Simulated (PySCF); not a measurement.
## A single-point calculation

[Ce(OCH3)2]+ (singlet in the valence; each metal's 4f electrons, 1 of them, lie in its core potential, out of spins and levels). PySCF 2.14.0, RKS PBE0, Ce lcecp-1-SVP with ECP47, O def2-SVP, C def2-SVP, H def2-SVP; non-relativistic Hamiltonian with scalar-relativistic core potentials where named; density fitting; no spin-orbit coupling. The geometry is an unrelaxed template.

```python
mol = gto.M(atom='''
Ce     0.00000     0.00000     0.00000
O      1.95320     0.00000     0.87410
C      3.24020     0.00000     1.45010
H      3.99160     0.00000     0.66050
H      3.36190     0.89000     2.06750
H      3.36190    -0.89000     2.06750
O     -1.95320     0.00000     0.87410
C     -3.24020     0.00000     1.45010
H     -3.99160     0.00000     0.66050
H     -3.36190    -0.89000     2.06750
H     -3.36190     0.89000     2.06750''',
    basis={'Ce': 'lcecp-1-SVP', 'O': 'def2-SVP', 'C': 'def2-SVP', 'H': 'def2-SVP'},
    ecp={'Ce': 'lcecp-1-SVP'},
    charge=1, spin=0)
mf = dft.RKS(mol, xc='PBE0')
mf.grids.atom_grid = (50, 194)  # f atoms: unpruned, at least (60, 302)
mf = mf.density_fit()  # fitting sets: Ce AutoAux, O def2-universal-JKFIT, C def2-universal-JKFIT, H def2-universal-JKFIT
mf.conv_tol = 1e-08; mf.max_cycle = 55
mf.kernel(dm0)  # dm0: free metal ions and neutral atoms
```

Run from Python with OMP_NUM_THREADS=2; the lines above give its settings. Where DIIS fails, smearing, a level shift and second-order steps follow.
It took 3.8 s on 2 threads of Arm Neoverse V2, on a shared host, peak memory 0.73 GiB.

Question: Where do the frontier levels lie, over both spins?

Answer: HOMO -11.62 eV, LUMO -6.48 eV. The 4f levels lie in the core potential and are missing.

Question: What are the Mulliken charges and spins?

Answer: 
| atom | charge (e) | spin (e) |
| --- | --- | --- |
| Ce1 | 1.572 | 0.000 |
| O2 | -0.612 | 0.000 |
| C3 | 0.136 | 0.000 |
| H4 | 0.060 | 0.000 |
| H5 | 0.065 | 0.000 |
| H6 | 0.065 | 0.000 |
| O7 | -0.612 | 0.000 |
| C8 | 0.136 | 0.000 |
| H9 | 0.060 | 0.000 |
| H10 | 0.065 | 0.000 |
| H11 | 0.065 | 0.000 |
The spin of the 4f electrons in the core isn't counted.

An lcecp potential fixes the number of 4f electrons, so in runs with it no electron can move into or out of that shell.
